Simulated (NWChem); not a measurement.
BH$_{4}$OCl; SMILES of its parts BCl.O

```xyz
7

B      0.8292    -0.4397     0.0000
H      1.4144    -0.6451    -1.0391
H      1.4144    -0.6451     1.0391
Cl    -0.1418     1.1276     0.0000
O     -0.3435    -1.6020     0.0000
H     -0.9079    -1.4319    -0.7711
H     -0.9079    -1.4319     0.7711
```
Atoms are numbered in this order, from 1.

Program: NWChem. All runs use the structure optimised with PBE0/def2-SVP. Ions are spin-unrestricted doublets at the neutral geometry; other ion states weren't tried. Functional: LC-ωPBE (HJS hole) with def2-SVP; rows give the range parameter ω in 1/bohr.

```tsv
range parameter (1/bohr)	vertical ionisation energy, ΔSCF (eV)	−ε(HOMO) (eV)	ΔSCF minus −ε(HOMO) (eV)
0.05	9.73	6.75	2.98
0.25	10.06	9.18	0.88
0.35	10.31	9.95	0.36
0.40	10.42	10.25	0.17
0.50	10.58	10.72	-0.14
```
